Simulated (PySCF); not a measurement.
Positional isomers: silole chloro. All species are isolated molecules in the gas phase. Strings in code marks are SMILES.

Quantity: electronic energy of isomers of C4H5ClSi relative to `Cl[SiH]1C=CC=C1`, in kJ/mol.

Case: `ClC1=CC=C[SiH2]1`. Geometry of `ClC1=CC=C[SiH2]1` (neutral, multiplicity 1, Å):

```xyz
11

Cl     2.9683    -0.0320     0.4251
C      1.2579    -0.0814     0.1747
C      0.5605    -1.2109    -0.0174
C     -0.8937    -1.0284    -0.2121
C     -1.3812     0.2253    -0.1808
Si     0.0602     1.3692     0.1197
H      1.0056    -2.1988    -0.0333
H     -1.5128    -1.9051    -0.3724
H     -2.4316     0.4393    -0.3148
H      0.3551     2.3080    -0.9859
H      0.0117     2.1148     1.3972
```

Problem. What is the computed electronic energy of isomers of C4H5ClSi relative to `Cl[SiH]1C=CC=C1` (B3LYP-D3(BJ)/def2-TZVP (PySCF))?

Solution. 151.5 kJ/mol.
